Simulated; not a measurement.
Calculated with an electronic-structure code (gas phase, PBE0-D4/def2-TZVP geometries, no zero-point term in ΔE). CCSD(T)/CBS adds triple-zeta CCSD(T) − MP2 to the extrapolated MP2 energy (def2 sets, frozen cores). This one scheme is used for every species, atoms too. Functionals use def2-TZVPP. HSE06 is defined as in plane-wave codes. Open shells (•) are unrestricted, without spin–orbit coupling. Spin–orbit coupling would lower the free atoms: a little for F. def2 core potentials past Kr. Bonds to In are less sure, by a few kJ/mol each and by 10 to 20 or more in all where they break to atoms, as the def2 sets lack core-valence functions. One conformer a species, not always the lowest.

`C[O][In]([F])[SH]` → F• + `C[O][In][SH]`•  (homolysis of the F–In bond)

(1) What is ΔE at CCSD(T)/CBS? (An estimate is asked.)

(2) What do these levels give: LDA (SPW92), r2SCAN-D4, HSE06-D4, PBE, revPBE, r2SCAN, HSE06, BHLYP, RPA@PBE/def2-TZVPP, SCS-MP2/def2-TZVPP, MP2/CBS(def2), CCSD/CBS(def2)? (Estimate.)

Largest T1 diagnostic among the species: 0.021.

## Answers

(1) The calculation gave: +113.3 kcal/mol.

(2) The calculation gave: LDA (SPW92) 126.8, r2SCAN-D4 106.2, HSE06-D4 104.7, PBE 108.5, revPBE 102.7, r2SCAN 106.0, HSE06 104.4, BHLYP 98.6, RPA@PBE/def2-TZVPP 97.0, SCS-MP2/def2-TZVPP 112.1, MP2/CBS(def2) 121.2, CCSD/CBS(def2) 110.8 kcal/mol.

From r2SCAN to r2SCAN0 (25 % exact exchange), in def2-TZVPP and without D4, ΔE moves by −4.4 kcal/mol: exact exchange takes away binding that semilocal exchange gives to molecules. Leaving LDA and LC-ωPBE aside and taking each functional with its dispersion term where it has one, the values, not all of them listed here, spread over 12.7 kcal/mol, from BHLYP-D4 to ωB97X-V. LDA lies +18.3 kcal/mol from PBE without D4, its usual overbinding. In def2-TZVPP, CCSD(T) changes the Hartree–Fock value by +35.7 kcal/mol (the triples alone add +2.6 kcal/mol) and MP2 changes it by +43.6 kcal/mol; breaking electron pairs costs correlation energy, which Hartree–Fock lacks.

Wall times of runs on species here (8 to 9 atoms): LC-wPBE/def2-TZVPP single point (2 runs), 1.5 to 2.1 s each; PBE0-D4/def2-TZVPP single point (2 runs), 1.7 to 2.5 s each; r2SCAN-D4/def2-TZVPP single point (2 runs), 2.1 to 3.7 s each; wB97X-V/def2-TZVPP single point (2 runs), 3.9 to 6 s each; PBE0-D4/def2-TZVP vibrational analysis (2 runs), 45 s to 2 min each; CCSD(T)/def2-TZVPP single point (2 runs), 1.8 to 2.1 min each. They ran on 4 threads of AMD EPYC 9R45 or Intel Xeon at 2.8 GHz. The hosts were shared with other jobs. The program was a development build.
